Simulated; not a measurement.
Results of a calculation; reference values are marked as such.
Mo IV, configuration [Kr] 4d1 5s2 (not the ground configuration). Code: a radial shooting solver on a logarithmic mesh with Libxc functionals. Model: scalar-relativistic Kohn-Sham, exchange-only PBE, spin-polarised, spherical densities, finite nucleus; open shells are filled with parallel spins first (spin-orbit coupling, left out, can overturn this in heavy ions); Fermi nuclear charge, rms radius 4.4091 fm.

Radial electron density D(r) = 4 pi r^2 rho(r):

r (bohr),D(r) (e/bohr),spin D(r)
0.004974,12.62,-0.0000338
0.006634,18.99,-0.0000528
0.008778,27.04,-0.0000806
0.01171,36.64,-0.000125
0.01549,45.66,-0.000197
0.02066,51.95,-0.000330
0.02734,52.79,-0.000562
0.03646,48.64,-0.000894
0.04863,44.99,-0.000893
0.06434,49.06,0.00124
0.08582,60.43,0.0109
0.1136,65.58,0.0371
0.1514,54.72,0.0899
0.202,41.50,0.157
0.2673,44.55,0.185
0.3565,49.86,0.118
0.4717,36.22,0.00932
0.6291,17.06,0.0510
0.839,11.30,0.376
1.11,10.08,0.733
1.481,5.560,0.729
1.959,2.408,0.411
2.613,1.271,0.118
3.457,0.4875,0.00971
4.611,0.07524,-0.00189
6.15,0.003301,-0.000201

D(r) has 3 maxima, at r = 0.0246, 0.109, 0.342 bohr, and minima at 0.0494, 0.219 bohr, inside which lie 2.02, 11.05 electrons.

Timing: the run behind this took 0.22 s on one thread (processor not recorded).
